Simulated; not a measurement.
## Molecular dynamics of ClF$_{2}$H$_{3}$OSi

Input file:

```yaml
crystal:
  periodic: [false, false, false]
  atoms:
    - { symbol: Si, position_ang: [-0.572596, -0.363847, -0.281959] }
    - { symbol: Cl, position_ang: [1.659658, 0.268934, -1.4136] }
    - { symbol: F, position_ang: [0.007868, -1.879805, -0.158346] }
    - { symbol: F, position_ang: [-1.827182, -0.442553, 0.789194] }
    - { symbol: H, position_ang: [-1.193065, 0.117315, -1.518083] }
    - { symbol: H, position_ang: [1.26437, 0.805326, 0.121956] }
    - { symbol: O, position_ang: [0.334436, 0.806324, 0.746679] }
    - { symbol: H, position_ang: [0.326511, 0.688205, 1.714158] }
magnetization:
  spin_polarized: true
basis:
  gaussian: { orbitals: cc-pVDZ }
hamiltonian:
  xc: b3lyp
  dispersion: d4
md:
  timestep: 0.5
  n_steps: 200
  ensemble: nve
  temperature: 100.0
  initial_velocities: maxwell_boltzmann
  seed: 5180
```

Command:

```bash
$ dft run input.yaml --threads 2 --pin off --max-ram 3072MiB --backend cpu --events-out ev --progress --plain --runs-dir out
```

It starts at the highest image of a converged band, a first-order saddle point between two minima.

Output, in part (step lines, the closing report, with atoms numbered from 0):

```
md step     0: t =     0.00 fs  T =   100.0 K  F+E_penalty+E_count = -27935.02742698 eV  E_kin = 0.077556 eV  conserved = -27934.94987098 eV  (27 SCF iters)
md step     1: t =     0.50 fs  T =    96.9 K  F+E_penalty+E_count = -27935.02496155 eV  E_kin = 0.075174 eV  conserved = -27934.94978750 eV  (28 SCF iters)
md step     2: t =     1.00 fs  T =    89.3 K  F+E_penalty+E_count = -27935.01890908 eV  E_kin = 0.069284 eV  conserved = -27934.94962541 eV  (24 SCF iters)
md step     3: t =     1.50 fs  T =    80.3 K  F+E_penalty+E_count = -27935.01174125 eV  E_kin = 0.062283 eV  conserved = -27934.94945823 eV  (24 SCF iters)
md step     4: t =     2.00 fs  T =    73.1 K  F+E_penalty+E_count = -27935.00605662 eV  E_kin = 0.056710 eV  conserved = -27934.94934639 eV  (26 SCF iters)
md step     5: t =     2.50 fs  T =    70.0 K  F+E_penalty+E_count = -27935.00361333 eV  E_kin = 0.054290 eV  conserved = -27934.94932374 eV  (25 SCF iters)
md step     6: t =     3.00 fs  T =    71.4 K  F+E_penalty+E_count = -27935.00476986 eV  E_kin = 0.055374 eV  conserved = -27934.94939594 eV  (25 SCF iters)
md step     7: t =     3.50 fs  T =    75.9 K  F+E_penalty+E_count = -27935.00839047 eV  E_kin = 0.058850 eV  conserved = -27934.94954041 eV  (26 SCF iters)
[... lines left out ...]
Total energy: -27935.52232643 eV, -1026.6115101191 hartree
Atom 0 at    -0.983089    -0.304432     0.138095 Å, force     1.312211    -1.224632    -0.263488 eV/Å
Atom 1 at     2.395385     0.328906    -1.962773 Å, force    -0.564090     0.585150     1.553633 eV/Å
Atom 2 at    -0.030019    -1.662933    -0.098885 Å, force    -0.981300     1.082333     0.048110 eV/Å
Atom 3 at    -2.320445    -0.779395     0.942535 Å, force     0.073220     0.164925     0.163832 eV/Å
Atom 4 at    -1.406814     0.277154    -1.149224 Å, force    -0.003512    -0.039787     0.015923 eV/Å
Atom 5 at     1.980430     0.768334    -0.739185 Å, force     0.474756    -0.573672    -1.426601 eV/Å
Atom 6 at     0.063370     0.663307     1.009170 Å, force    -0.626288     0.685920     0.587068 eV/Å
Atom 7 at    -0.299862     1.331920     1.639458 Å, force     0.315002    -0.680237    -0.678477 eV/Å
Dipole moment:    -0.317282     0.618403     0.326617 e Å
```

The steps, from the saved trajectory:

```
time (fs)  T (K)  potential energy less start (eV)  conserved less start (meV/atom)
      0.0    100                             0.000                             0.00
      3.0     71                             0.023                             0.06
      6.0     60                             0.032                             0.05
      9.0     65                             0.027                             0.01
     12.0     54                             0.036                             0.06
     15.0     90                             0.008                             0.06
     18.0    168                            -0.053                             0.01
     21.0    237                            -0.106                             0.03
     24.0    267                            -0.129                             0.07
     27.0    396                            -0.230                            -0.04
     30.0    414                            -0.243                             0.04
     33.0    458                            -0.277                             0.06
     36.0    528                            -0.332                            -0.03
     39.0    572                            -0.366                             0.00
     42.0    612                            -0.396                             0.07
     45.0    703                            -0.468                            -0.01
     48.0    718                            -0.479                             0.02
     51.0    755                            -0.508                             0.00
     54.0    722                            -0.482                             0.05
     57.0    786                            -0.532                            -0.03
     60.0    738                            -0.494                             0.12
     63.0    828                            -0.565                            -0.06
     66.0    772                            -0.521                             0.04
     69.0    825                            -0.562                            -0.01
     72.0    777                            -0.524                             0.10
     75.0    869                            -0.597                            -0.07
     78.0    794                            -0.537                             0.08
     81.0    851                            -0.583                            -0.03
     84.0    810                            -0.551                             0.02
     87.0    838                            -0.573                            -0.01
     90.0    792                            -0.536                             0.08
     93.0    859                            -0.589                            -0.07
     96.0    810                            -0.551                             0.00
     99.0    768                            -0.518                             0.05
```

All steps were run. The conserved energy stayed within 0.12 meV per atom of its start (net change 0.067 meV per atom), so the integration is sound. The system heated up, since it started high on the potential surface and ran downhill. A run of 0.1 ps of so small a system gives no equilibrium averages. The orbitals stay closed-shell, which can raise the energy where a bond breaks towards radicals; this wasn't checked here.

The step under study would form Si1–O7, Cl2–H6 and break Si1–Cl2, H6–O7. These pairs go: Si1–O7 1.80 → 1.67 Å, Cl2–H6 1.67 → 1.36 Å, Si1–Cl2 2.58 → 4.03 Å, H6–O7 1.12 → 2.60 Å. In the last frame they stand as after the step (other bonds may differ from the relaxed reactants and products). It ends as ClH + F2H2OSi. Pairs count as bonded within 1.25 times the sum of covalent radii (0.12 Å more for H–H).

Last frame:

```xyz
8
Properties=species:S:1:pos:R:3
Si -0.983 -0.304 0.138
Cl 2.395 0.329 -1.963
F -0.030 -1.663 -0.099
F -2.320 -0.779 0.943
H -1.407 0.277 -1.149
H 1.980 0.768 -0.739
O 0.063 0.663 1.009
H -0.300 1.332 1.639
```

Time of the run: 11 min on 2 threads of Arm Neoverse V2, with other jobs on the host, peak memory 0.29 GiB.
